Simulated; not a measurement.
Values are calculated unless marked as measured or tabulated.
Sb, 51 electrons, occupied as [Kr] 4d10 5s2 5p1 6p2 (not the ground configuration). Level of theory: scalar-relativistic Kohn-Sham, r2SCAN, spin-unpolarised, spherical densities, finite nucleus; meta-GGA in the generalised Kohn-Sham scheme; Fermi nuclear charge, rms radius 4.6802 fm (a radial shooting solver on a logarithmic mesh with Libxc functionals).

X-ray form factor f0, the Fourier transform of the density (f0(0) = 51):

sin(theta)/lambda (1/angstrom)  f0 (electrons)
0.05                                    48.905
0.1                                     46.345
0.15                                    43.930
0.2                                     41.109
0.25                                    38.245
0.3                                     35.535
0.4                                     30.729
0.5                                     26.766
0.6                                     23.639
0.8                                     19.416
1                                       16.678
1.25                                    13.865
1.5                                     11.321
2                                        7.623

Run time: the run behind this took 0.13 s of wall time on one thread (processor not recorded).
